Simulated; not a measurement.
The same ligand exchange along the group B, Al, Ga, In.

Program: an electronic-structure code. Geometries: PBE0-D4/def2-TZVP. ΔE: electronic, gas phase. CCSD(T)/CBS adds triple-zeta CCSD(T) − MP2 to the extrapolated MP2 energy (def2 sets, frozen cores). This one scheme is used for every species. Functionals use def2-TZVPP. B3LYP here is the variant with VWN-RPA as its local correlation; programs differ in this. Elements past krypton have def2 core potentials. For Ga, In outer-core shells are correlated without core-valence functions, which leaves a few kJ/mol of doubt a bond. Scalar relativity is left out up to krypton. Each species was taken in one conformer, which may not be the lowest.

```tsv
reaction	PBE-D4 (eV)	B3LYP-D4 (eV)	CCSD(T)/CBS(def2) (eV)
`ClBCl` + `N=C=O` → `O=C=NBCl` + HCl	-0.17	-0.24	-0.19
`[Cl][AlH][Cl]` + `N=C=O` → `O=C=[N][AlH][Cl]` + HCl	0.24	0.16	0.18
`[Cl][GaH][Cl]` + `N=C=O` → `O=C=[N][GaH][Cl]` + HCl	0.44	0.39	0.34
`[Cl][InH][Cl]` + `N=C=O` → `O=C=[N][InH][Cl]` + HCl	0.60	0.57	0.49
```

Largest T1 diagnostic: 0.018, for `N=C=O`.

Wall times of runs on species here (2 to 6 atoms): PBE-D4/def2-TZVPP single point (10 runs), 0.25 to 3.1 s each; PBE0-D4/def2-TZVP vibrational analysis (10 runs), 1.5 s to 1.8 min each. They ran on 2 to 4 threads of AMD EPYC 7R13 or Arm Neoverse V2 (where recorded). Some hosts were shared, and the program was a development build.
